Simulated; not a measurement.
Reactions of `CC(O)O[SiH3]`.

Computed with an electronic-structure code on PBE0-D4/def2-TZVP structures; ΔE is electronic, products minus reactants. CCSD(T)/CBS is the MP2 limit (def2-TZVPP, def2-QZVPP) plus CCSD(T) − MP2 in def2-TZVPP, frozen cores. This one scheme is used for every species. DFT in def2-TZVPP. Elements past krypton have def2 core potentials. For In, Mg, Sn outer-core shells are correlated without core-valence functions, which leaves a few kJ/mol of doubt a bond. One conformer a species, not always the lowest.

```
                                                                  reaction  PBE0-D4 (kcal/mol)  ωB97M-V (kcal/mol)  ωB97X-V (kcal/mol)  CCSD/CBS(def2) (kcal/mol)
                       `CC(O)O[SiH3]` + `O[Si]O` → `CO[Si]O` + `OCO[SiH3]`                18.4                18.9                18.0                       19.3
`CC(O)O[SiH3]` + `[OH][SnH]([F])[F]` → `[F][SnH]([F])[O][SiH3]` + `CC(O)O`                -4.6                -4.9                -5.0                       -6.0
                  `CC(O)O[SiH3]` + `[OH][MgH]` → `C[O][MgH]` + `OCO[SiH3]`                18.7                19.6                18.7                       19.8
                               `CC(O)O[SiH3]` + `BN` → `BNC(C)O` + silanol                -2.6                -2.3                -2.1                       -3.3
    `CC(O)O[SiH3]` + `[OH][AlH][SiH3]` → `[SiH3][O][AlH][SiH3]` + `CC(O)O`                -7.4                -7.2                -7.3                       -7.7
                         `CC(O)O[SiH3]` + `COCF` → `FCOC[SiH3]` + `CC(O)O`                21.5                22.7                23.0                       24.2
                           `CC(O)O[SiH3]` + `OCF` → `FCO[SiH3]` + `CC(O)O`                -0.7                -1.1                -1.2                       -1.1
              `CC(O)O[SiH3]` + `[OH][InH2]` → `[SiH3][O][InH2]` + `CC(O)O`                -6.9                -7.0                -7.0                       -7.6
                     `CC(O)O[SiH3]` + `NB(O)O` → `NB(O)O[SiH3]` + `CC(O)O`                -3.1                -3.3                -3.3                       -3.5
```

(1) Give the CCSD(T)/CBS values in the same order. (Estimate.)

Largest T1 diagnostic: 0.017, for `[OH][InH2]`.

Answers

(1) The program gave: 19.5, -5.7, 20.2, -3.4, -7.3, 23.5, -1.0, -7.3, -3.4 kcal/mol.

Wall-clock times of runs on species here (4 to 13 atoms): PBE0-D4/def2-TZVPP single point (22 runs), 0.4 to 4 s each; wB97X-V/def2-TZVPP single point (22 runs), 1.4 to 10 s each; wB97M-V/def2-TZVPP single point (22 runs), 1.7 to 14 s each; MP2/def2-QZVPP single point (17 runs), 4.3 to 44 s each; PBE0-D4/def2-TZVP relaxation (22 runs), 3.3 to 81 s each; PBE0-D4/def2-TZVP vibrational analysis (18 runs), 4.2 s to 2.7 min each. They ran on 2 to 4 threads of various AMD EPYC, Arm Neoverse and Intel Xeon processors (where recorded). Some hosts were shared with other jobs. The program was a development build.
